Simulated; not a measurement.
Species: U18+. Configuration: [Xe] 4f14 5d6. Calculated with a radial shooting solver on a logarithmic mesh with Libxc functionals: scalar-relativistic Kohn-Sham, exchange-only LDA, spin-polarised, spherical densities, point nucleus; open shells are filled with parallel spins first (spin-orbit coupling, left out, can overturn this in heavy ions).

Unscreened Slater integrals over Kohn-Sham orbitals (hartree). They are taken over the spin-up orbitals.

\begin{tabular}{lr}
integral & value \\ \hline
F0(5d,5d) & 1.1142 \\
F2(5d,5d) & 0.59571 \\
F4(5d,5d) & 0.41063 \\
F0(5d,5p) & 1.1724 \\
F2(5d,5p) & 0.62136 \\
G1(5d,5p) & 0.77888 \\
G3(5d,5p) & 0.49559 \\
F0(5d,5s) & 1.2185 \\
G2(5d,5s) & 0.55802 \\
F0(5p,5p) & 1.2448 \\
F2(5p,5p) & 0.67382 \\
F0(5p,5s) & 1.3039 \\
G1(5p,5s) & 0.86825 \\
F0(5s,5s) & 1.3770 \\
\end{tabular}

Derived for the open shells (J is the average intra-shell exchange parameter used in DFT+U). 5d: Racah B = F2/49 - 5 F4/441 = 0.007502 hartree, C = 35 F4/441 = 0.03259 hartree, C/B = 4.34, F4/F2 = 0.689, J = (F2 + F4)/14 = 0.07188 hartree.

The calculation behind this took 0.48 s (wall time) on one thread (processor not recorded).
